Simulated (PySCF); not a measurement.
Method: PySCF with TPSSh-D3(BJ)/def2-TZVP // BP86-D3(BJ)/def2-SVP. All species are isolated molecules in the gas phase. 

Reference species: [Mo(CO)6] (neutral, multiplicity 1).

```
Item              Value
-------------  --------
HOMO           -6.86 eV
HOMO–LUMO gap   4.36 eV
```

Changed species: [Mo(CO)5(N2)] (L = N2; the reference has L = CO).

Question: Predict the effect on the HOMO and HOMO–LUMO gap.

Answer: the HOMO goes up by 0.20 eV, to -6.66 eV; the HOMO–LUMO gap drops by 0.39 eV, to 3.97 eV.
